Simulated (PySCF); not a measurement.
# [Ti(CN)4]-: angle to the S4 axis as a parameter

[Ti(CN)4]- holds Ti(III), d1, at total charge -1. The structure is a model geometry with rigid ligands and bond lengths from ionic radii, not a minimum; coordination tetrahedral, point group Td, metal–donor distances 1.95 Å.

```
9

Ti    0.0000    0.0000    0.0000
C     1.1258    1.1258    1.1258
N     1.7984    1.7984    1.7984
C    -1.1258   -1.1258    1.1258
N    -1.7984   -1.7984    1.7984
C    -1.1258    1.1258   -1.1258
N    -1.7984    1.7984   -1.7984
C     1.1258   -1.1258   -1.1258
N     1.7984   -1.7984   -1.7984
```

Method (PySCF 2.14, density fitting): CASSCF(1,5) with orbitals averaged over all microstates of the shell, strongly contracted NEVPT2 on the averaged canonical orbitals; basis x2c-TZVPall on the metal, x2c-SVPall elsewhere; spin-free X2C; IEF-PCM water; spin-orbit coupling by state interaction with the mean-field operator over all roots.

The angle between each bond and z is 54.7° in a regular tetrahedron, less in an elongated one and 90° in a plane.

```csv
angle to the S4 axis,group,ground,next state (NEVPT2) / cm⁻¹,orbital energies above the lowest (NEVPT2 fit) / cm⁻¹,μeff(300 K) / μB
45.0°,D2d,2B1 (from 2E),2A1 (from 2E) 300,0 300 5384 13555 13555,1.76
50.0°,D2d,2B1 (from 2E),2A1 (from 2E) 99,0 99 7942 12264 12264,1.75
54.7°,Td,2E,2T2 10803,0 0 10803 10803 10803,1.75
90.0°,D4h,2Eg,2A1g 694,0 0 694 1043 47408,2.00
```

At 54.7°, 90.0° the ground state is orbitally degenerate, so the regular structure would distort there (Jahn–Teller).

At 50.0° the next state lies within 300 cm⁻¹, which doesn't decide their order.

At 45.0°, 50.0°, 90.0° the d shell alone is too small an active space, and the values there aren't sound.

The geometry is a model, and the complex may not exist in this form. An active orbital has only 0.71 squared overlap with the free ion's shell, so the metal shell alone is a small active space here. NEVPT2 on the d shell alone tends to put d–d bands too high for such charged or covalently bound ions.

Run times: 4 timed runs behind this (inputs of 9 atoms) needed 12 to 13 s of wall time each, on one thread of Arm Neoverse V1. The hosts were shared with other jobs, which can slow a run.
